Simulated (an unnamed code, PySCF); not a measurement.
Reaction R1 + R2 → P1, each structure at its B3LYP-D3(BJ)/def2-TZVP stationary point, reached from a drawn start (curvature not checked).
P1, H2O3S (SMILES O.O=[S+][O-]) (charge 0, multiplicity 1):
```xyz
6

O      1.235    -1.423     0.483
S      0.000    -1.450    -0.260
O     -1.234    -1.423     0.483
O      0.000     1.241    -0.573
H      0.769     1.528    -0.067
H     -0.769     1.528    -0.067
```
R1: H2O (SMILES O), charge 0, multiplicity 1.
R2: SO2 (SMILES O=S=O), charge 0, multiplicity 1.

P less R. No zero-point or thermal terms. One arrangement of each flexible species, with no search for the lowest. No counterpoise correction.

Cores are frozen in the correlated methods.

Run with the unnamed code; PySCF for the D3/D4 terms. All values are computed, each at the level named.

Q: One of these levels gives -14.7 kJ/mol for the reaction energy. Name it.
A. B2PLYP/def2-TZVPPD
B. BHLYP/def2-TZVPPD
C. PBE-D3(BJ)/def2-TZVPPD

A: A, B2PLYP/def2-TZVPPD. The others give -21.2 (PBE-D3(BJ)/def2-TZVPPD), -17.4 (BHLYP/def2-TZVPPD)
